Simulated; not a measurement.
Species: Ds. Configuration: [Rn] 5f14 6d9 7s1 (a chosen configuration; the ground configuration is not known). Calculated with a radial shooting solver on a logarithmic mesh with Libxc functionals: scalar-relativistic Kohn-Sham, AM05, spin-polarised, spherical densities, finite nucleus; open shells are filled with parallel spins first (spin-orbit coupling, left out, can overturn this in heavy ions); Fermi nuclear charge, rms radius 6.05 fm (estimated from 0.836 A^(1/3) + 0.57 fm).

Local quantities along the radius. ELF = 1/(1 + alpha^2) is the electron localisation function; alpha = (tau - tau_W)/tau_unif compares the Pauli kinetic energy density with that of the uniform gas (summed over spins); s = |grad rho|/(2 (3 pi^2)^(1/3) rho^(4/3)) is the reduced gradient; -r V(r) is the screened charge that the Kohn-Sham potential of spin up presents (atomic units); 4 pi r^2 rho is in e/bohr. tau is taken from the large components.

r (bohr)     ELF    alpha       s  -r V(r)  4 pi r^2 rho
0.000626   1.000  0.01293   1.185    109.5         37.18
0.0008552  1.000  0.01607   1.026    109.2         51.87
0.001168   1.000  0.02076  0.9052    109.0         70.72
0.001596   0.999  0.02817  0.8178    108.6         93.65
0.002198   0.998  0.04113  0.7605    108.0         120.1
0.003003   0.996  0.06462  0.7347    107.3         145.4
0.004102   0.987   0.1125  0.7374    106.4         164.8
0.005604   0.953   0.2210  0.7643    105.2         172.0
0.007656   0.812   0.4814  0.7919    103.6         164.1
0.01046    0.494    1.012  0.7380    101.6         148.9
0.01429    0.334    1.412  0.5076    99.04         146.8
0.01952    0.496    1.009  0.3015    95.81         176.0
0.02667    0.726   0.6143  0.3180    91.78         219.1
0.03673    0.703   0.6494  0.4421    86.70         223.3
0.05018    0.406    1.208  0.4420    80.75         187.2
0.06855    0.439    1.131  0.2092    73.80         194.6
0.09365    0.692   0.6667  0.2760    65.87         227.8
0.1279     0.481    1.039  0.4208    57.16         179.8
0.1748     0.413    1.192  0.1792    47.96         158.2
0.2388     0.704   0.6481  0.2926    38.72         171.4
0.3262     0.415    1.186  0.5217    30.09         97.09
0.4457     0.449    1.108  0.2073    22.26         70.33
0.6137     0.631   0.7655  0.3597    15.15         63.97
0.8384     0.451    1.104  0.4835    9.723         36.13
1.145      0.510   0.9803  0.4983    5.908         20.37
1.565      0.517   0.9672  0.6297    3.406         10.81
2.138      0.421    1.173  0.8198    1.940         4.907
2.921      0.307    1.503   1.240    1.145         1.810
3.99       0.118    2.740   2.310   0.6610        0.4398
5.451      0.014    8.449   5.260   0.3829       0.05871
7.447      0.000    47.65   15.37   0.2284      0.003666

On this mesh the ELF has minima near r = 0.014, 0.058, 0.15, 0.38, 0.84 bohr, which separate the shells, and maxima near 0.031 (0.75), 0.094 (0.69), 0.24 (0.70), 0.52 (0.63), 1.3 (0.54).

Self-consistent cycle (total energy in hartree, residual of the potential): 1: -44654.06510, 2e+01; 2: -44658.74108, 1e+01; 3: -44655.90008, 2e+00; 4: -44654.70564, 2e-01; 5: -44654.69297, 1e-02; 6: -44654.69287, 6e-03; 7: -44654.69452, 1e-03; 8: -44654.69458, 2e-03; 9: -44654.69458, 6e-04; 10: -44654.69457, 2e-06; 11: -44654.69457, 8e-06; 12: -44654.69457, 1e-07; 13: -44654.69457, 4e-08; 14: -44654.69457, 3e-09.

Cost: the run behind this took 0.45 s of wall time on one thread (processor not recorded).
